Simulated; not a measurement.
Species: Br III. Configuration: [Ar] 3d10 4s2 4p3 (the NIST ground configuration).

Calculated with a radial shooting solver on a logarithmic mesh with Libxc functionals: Dirac Kohn-Sham, SOGGA, spin-unpolarised, spherical densities, finite nucleus; open shells are shared between the two j in proportion to 2j + 1; Fermi nuclear charge, rms radius 4.1629 fm.

Energy parts (eV):
part                       energy
total                  -70839.271
kinetic                 72639.558
electron-nucleus      -170390.395
Hartree                 29346.526
exchange-correlation    -2434.961

Orbitals (lengths in bohr, moments of r in powers of bohr; <r^-3> diverges for s and p1/2):
orbital  occ.  eigenvalue (eV)  <r^-3>
1s1/2       2        -13327.41       -
2s1/2       2        -1755.066       -
2p1/2       2        -1583.296       -
2p3/2       4        -1535.843    1297
3s1/2       2        -261.5749       -
3p1/2       2        -201.8372       -
3p3/2       4        -194.9986   188.7
3d3/2       4         -91.2714   23.89
3d5/2       6         -90.1831   23.10
4s1/2       2         -41.7364       -
4p1/2       1         -28.5796       -
4p3/2       2         -27.9282   18.09
5s1/2       0         -11.8060       -
4d3/2       0         -11.3745   1.035
4d5/2       0         -11.3288   1.007

The highest occupied level is 4p3/2 at -27.928 eV. The density falls to 0.001 e/bohr^3 at r = 3.54 bohr.

Time and hardware: the calculation behind this took 0.11 s on one thread (processor not recorded).
